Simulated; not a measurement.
A set of 12 reactions (group exchange), with CCSD(T)/CBS values in kJ/mol:

| reaction | ΔE |
| --- | --- |
| `CC(=N)CCl` + `CBr` → `CC(=N)CBr` + `CCl` | -1.6 |
| `C#[C][AlH][OH]` + `BN=C` → `C#CBN=C` + `[OH][AlH2]` | 26.2 |
| `F[SiH]1[AlH][SiH2]1` + `CC` → `CC[SiH]1[AlH][SiH2]1` + H–F | 134.5 |
| `[F][Al]1[CH2][O]1` + `BN` → `N[BH][Al]1[CH2][O]1` + H–F | 178.4 |
| `COB(C)N` + `N=CC[SiH3]` → `CB(N)C[SiH3]` + `COC=N` | 71.3 |
| `CB(C)[SiH2]N` + `C[SiH3]` → `CB(C)C[SiH3]` + `N[SiH3]` | -48.4 |
| `[SiH3][O][GaH][SH]` + `[SiH3][SiH]1BC1` → `[SiH3][Si]1([SiH3])BC1` + `[OH][GaH][SH]` | 86.5 |
| `C[Se]B(F)Cl` + CH₄ → `C[Se]B(C)F` + HCl | 81.8 |
| `[F][GeH]([F])[O][SiH3]` + `[F][GeH]1[BH][CH2]1` → `[F][Ge]1([SiH3])[BH][CH2]1` + `[OH][GeH]([F])[F]` | 71.5 |
| `BCB(C)O` + CH₄ → `BCB(C)C` + H₂O | 137.5 |
| `OC(F)[SiH2]S` + `OBOCF` → `FCOB[SiH2]S` + `OC(O)F` | 169.1 |
| `N[SiH2]B[CH2][AlH2]` + CH₄ → `CB[CH2][AlH2]` + `N[SiH3]` | 16.8 |

Isolated molecules relaxed with PBE0-D4/def2-TZVP; ΔE leaves out vibrations. CCSD(T)/CBS adds triple-zeta CCSD(T) − MP2 to the extrapolated MP2 energy (def2 sets, frozen cores). This one scheme is used for every species. DFT in def2-TZVPP. B3LYP here is the variant with VWN-RPA as its local correlation; programs differ in this. For Br, Ga, Ge, Se outer-core shells are correlated without core-valence functions, which leaves a few kJ/mol of doubt a bond. Scalar relativity is left out up to krypton. Each species was taken in one conformer, which may not be the lowest. Close contacts that the SMILES don't draw, and that count in the energies: H···Al 1.93 Å in `F[SiH]1[AlH][SiH2]1`; H···Al 1.86 Å in `N[SiH2]B[CH2][AlH2]`.

(1) Give the mean, mean absolute and largest difference (level minus CCSD(T)/CBS, kJ/mol) for: PBE-D4, r2SCAN-D4, ωB97M-V, B2PLYP, PBE, r2SCAN, B3LYP, HF/def2-TZVPP, SCS-MP2/def2-TZVPP, CCSD/def2-TZVPP, CCSD(T)/def2-TZVPP, SCS-MP2/def2-QZVPP, HF/CBS(def2), MP2/CBS(def2). (Estimate.)

The largest T1 diagnostic in the set is 0.017, for `N[BH][Al]1[CH2][O]1` (customary mark 0.02).

CCSD(T)/CBS is a level of theory with its own doubt, and the functionals carry their triple-zeta basis error, so these figures describe this set and don't rank the functionals.

## Answers

(1) The program gave:
```json
{"level": "PBE-D4", "mean": "-4.8", "mean absolute": "11.3", "largest": "-25.3"}
{"level": "r2SCAN-D4", "mean": "1.5", "mean absolute": "5.6", "largest": "12.4"}
{"level": "ωB97M-V", "mean": "1.6", "mean absolute": "3.2", "largest": "7.0"}
{"level": "B2PLYP", "mean": "2.9", "mean absolute": "5.2", "largest": "-11.4"}
{"level": "PBE", "mean": "-3.9", "mean absolute": "11.3", "largest": "-24.7"}
{"level": "r2SCAN", "mean": "1.9", "mean absolute": "5.8", "largest": "13.4"}
{"level": "B3LYP", "mean": "2.5", "mean absolute": "5.6", "largest": "16.2"}
{"level": "HF/def2-TZVPP", "mean": "4.8", "mean absolute": "15.5", "largest": "-51.1"}
{"level": "SCS-MP2/def2-TZVPP", "mean": "2.5", "mean absolute": "5.4", "largest": "12.3"}
{"level": "CCSD/def2-TZVPP", "mean": "0.5", "mean absolute": "3.7", "largest": "-9.8"}
{"level": "CCSD(T)/def2-TZVPP", "mean": "0.0", "mean absolute": "1.6", "largest": "5.3"}
{"level": "SCS-MP2/def2-QZVPP", "mean": "2.7", "mean absolute": "5.7", "largest": "12.8"}
{"level": "HF/CBS(def2)", "mean": "5.6", "mean absolute": "16.4", "largest": "-51.8"}
{"level": "MP2/CBS(def2)", "mean": "1.2", "mean absolute": "3.8", "largest": "9.3"}
```

Wall-clock times of runs on species here (2 to 16 atoms): PBE-D4/def2-TZVPP single point (44 runs), 0.2 to 7.5 s each on 2 to 4 threads, plus one NVIDIA H100 GPU for one of the runs; r2SCAN-D4/def2-TZVPP single point (44 runs), 0.45 to 18 s each on 2 to 4 threads, plus one NVIDIA H100 GPU for one of the runs; wB97M-V/def2-TZVPP single point (44 runs), 0.55 to 66 s each on 2 to 4 threads, plus one NVIDIA H100 GPU for one of the runs; CCSD(T)/def2-QZVPP single point (10 runs), 0.75 s to 4.8 min each on 2 to 4 threads, plus one NVIDIA H100 GPU for one of the runs; PBE0-D4/def2-TZVP relaxation (44 runs), 0.65 s to 2.2 min each on 2 to 4 threads, plus one NVIDIA H100 GPU for 3 of the runs; PBE0-D4/def2-TZVP vibrational analysis (35 runs), 0.8 s to 6 min each on 2 to 4 threads, plus one NVIDIA H100 GPU for one of the runs. They ran on various AMD EPYC, Arm Neoverse and Intel Xeon processors (where recorded). Some hosts and some GPUs were shared with other jobs. The program was a development build.
